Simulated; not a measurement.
Reaction (isomerisation): `[BH2][Sb]([CH3])[CH3]` → `CB[CH2][SbH2]`

Program: an electronic-structure code. Geometries: PBE0-D4/def2-TZVP. ΔE: electronic, gas phase. CCSD(T)/CBS adds triple-zeta CCSD(T) − MP2 to the extrapolated MP2 energy (def2 sets, frozen cores). DFT in def2-TZVPP. Elements past krypton have def2 core potentials. For Sb outer-core shells are correlated without core-valence functions, which leaves a few kJ/mol of doubt a bond. Each species was taken in one conformer, which may not be the lowest.

`[BH2][Sb]([CH3])[CH3]`:

Cartesian coordinates in Å:
```
B 1.018 1.764 0.452
Sb -0.383 0.616 -0.781
C 0.813 -1.138 -1.180
C -1.654 -0.211 0.757
H 0.615 2.436 1.355
H 2.168 1.851 0.133
H 1.096 -1.631 -0.251
H 0.241 -1.826 -1.802
H 1.710 -0.832 -1.719
H -1.072 -0.811 1.455
H -2.421 -0.829 0.291
H -2.132 0.610 1.291
```

`CB[CH2][SbH2]`:

```xyz
12

C    -0.260    0.207   -1.518
B    -0.698   -0.376   -0.132
C    -0.589    0.408    1.183
Sb    1.406   -0.303    1.772
H     0.330   -0.499   -2.107
H    -1.176    0.376   -2.102
H     0.276    1.159   -1.465
H    -1.152   -1.490   -0.084
H    -0.478    1.492    1.124
H    -1.237    0.121    2.011
H     2.217    0.589    0.561
H     1.362   -1.684    0.757
```

| level | ΔE (eV) |
| --- | --- |
| r2SCAN-D4 | -0.75 |
| PBE0-D4 | -0.74 |
| MP2/def2-TZVPP | -0.64 |
| CCSD/def2-TZVPP | -0.66 |
| CCSD(T)/def2-TZVPP | -0.67 |
| MP2/def2-QZVPP | -0.62 |
| HF/CBS(def2) | -0.61 |
| CCSD/CBS(def2) | -0.62 |

Question: What does CCSD(T)/CBS give? (Best estimate.)

Answer: Computed: -0.62 eV. The listed levels differ from it by -0.13, -0.12, -0.02, -0.04, -0.05, 0.00, 0.01, 0.00 eV.

Largest T1 diagnostic among the species: 0.014.

In def2-TZVPP, CCSD(T) changes the Hartree–Fock value by −0.06 eV (the triples alone add −0.00 eV) and MP2 changes it by −0.03 eV.

CCSD(T)/CBS has its own doubt, a few kJ/mol and more with outer-core shells, so smaller differences from it don't rank the levels.

Wall-clock times of runs on species here (12 atoms): PBE0-D4/def2-TZVPP single point (2 runs), 2.3 to 3 s each; r2SCAN-D4/def2-TZVPP single point (2 runs), 3 to 4.4 s each; MP2/def2-QZVPP single point (2 runs), 18 to 23 s each; PBE0-D4/def2-TZVP relaxation (2 runs), 27 to 46 s each; CCSD(T)/def2-TZVPP single point (2 runs), 2 to 3.3 min each. They ran on 4 threads of AMD EPYC 7R43 or Intel Xeon Platinum 8488C. The hosts were shared with other jobs. The program was a development build.
